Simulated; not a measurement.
PBE against PBE0 for H6S2Si2 (SMILES [SiH3][SiH](S)S), multiplicity 1. Each level is taken at its own relaxed geometries (where no basis is named, def2-TZVP; DFT functionals carry a dispersion term only where D3 is named).

The structure compared is the lowest at PBE0 among those that both levels reach and that pass the checks made (modes over 15 cm⁻¹, clear bonding, no singlet with degenerate open orbitals and, where defined, T1 under 0.022 for singlets or 0.03 for open shells and <S²> within 0.1 of the pure value). Its geometry at PBE0:

```xyz
10

Si    -1.2367    -0.8608     0.0672
Si     0.7153     0.3003     0.6232
S      2.3791    -0.5079    -0.4603
S      0.3981     2.4099     0.4127
H     -1.0653    -2.3203     0.2902
H     -1.5057    -0.6230    -1.3790
H     -2.3922    -0.3637     0.8588
H      1.1117     0.1445     2.0444
H      1.7562    -0.5014    -1.6510
H     -0.1607     2.3224    -0.8063
```
Charge 0, spin multiplicity 1.

```
quantity                                                     PBE   PBE0  PBE − PBE0
---------------------------------------------------------  -----  -----  ----------
S[SiH2][SiH2]S (C1) above [SiH3][SiH](S)S (Cs) (kcal/mol)    1.3    1.1        +0.3
mean Si–H bond (Å)                                         1.496  1.487      +0.009
mean Si–Si bond (Å)                                        2.347  2.338      +0.009
mean S–H bond (Å)                                          1.355  1.344      +0.011
mean S–Si bond (Å)                                         2.160  2.144      +0.017
highest mode (cm⁻¹)                                         2612   2707         -95
harmonic zero-point energy (kcal/mol)                      32.31  33.40       -1.09
```

Energy differences are electronic, without zero-point terms. The ab initio and DFT runs are restricted. Only some starts were tried; other isomers or loose complexes may lie lower. Modes are matched by rank, not by symmetry. 

PBE0 is itself an approximate functional, so these are differences between two approximations. Differences are taken before rounding.
Bonds are judged by distance (1.2 times the sum of covalent radii, 1.32 for bridging hydrogen, 1.5 where pieces are held stiffly; atoms across a flat four-ring of two O, N, S or halogen bridges, and doubly bridged s-block atoms, are not joined).
